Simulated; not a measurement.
Values are calculated unless marked as measured or tabulated.
Cm2+, 94 electrons, occupied as [Rn] 5f7.5 7s0.5 (fractional occupations, a model configuration). Code: a radial shooting solver on a logarithmic mesh with Libxc functionals. Model: Dirac Kohn-Sham, LDA (Slater exchange, Perdew-Wang correlation), spin-unpolarised, spherical densities, finite nucleus; open shells fill j = l - 1/2 first; Fermi nuclear charge, rms radius 5.8153 fm.

Normalised radial functions P(r) = r R(r) (large component), r in bohr:

```
   r/bohr * 6s1/2 (the largest magnitude, 1.03, reaches the edge; | marks zero)
0.0009821                             | *
 0.001143                             | *
 0.001342                             | *
 0.001575                             |  *
 0.001833                             |  *
 0.002151                             |  *
 0.002524                             |  *
 0.002939                             |  *
 0.003449                             |   *
 0.004015                             |   *
 0.004711                             |   *
 0.005529                             |   *
 0.006436                             |  *
 0.007553                             |  *
 0.008864                             |  *
  0.01032                             | *
  0.01211                             |*
  0.01421                             *
  0.01654                            *|
  0.01941                           * |
  0.02278                         *   |
  0.02652                        *    |
  0.03112                        *    |
  0.03652                        *    |
  0.04252                        *    |
   0.0499                          *  |
  0.05856                             *
  0.06817                             |  *
     0.08                             |     *
  0.09313                             |      *
   0.1093                             |      *
   0.1282                             |    *
   0.1493                             |*
   0.1752                        *    |
   0.2056                    *        |
   0.2394                  *          |
   0.2809                     *       |
   0.3296                            *|
   0.3837                             |      *
   0.4503                             |             *
   0.5285                             |              *
   0.6152                             |         *
    0.722                             *
   0.8472                 *           |
   0.9863       *                     |
    1.157  *                          |
    1.358  *                          |
    1.581       *                     |
    1.856             *               |
     2.16                   *         |
    2.535                       *     |
    2.975                          *  |
    3.463                            *|
    4.064                             *
    4.769                             *
    5.552                             *
    6.516                             *
    7.646                             *
    8.901                             *
    10.45                             *
```

6s1/2: eigenvalue -68.631 eV, 5 radial nodes at r = 0.0143, 0.0592, 0.152, 0.334, 0.718 bohr, <r> = 1.35 bohr, 90 % of the charge inside 1.93 bohr.

Timing: the run behind this took 0.19 s (wall time) on one thread (processor not recorded).
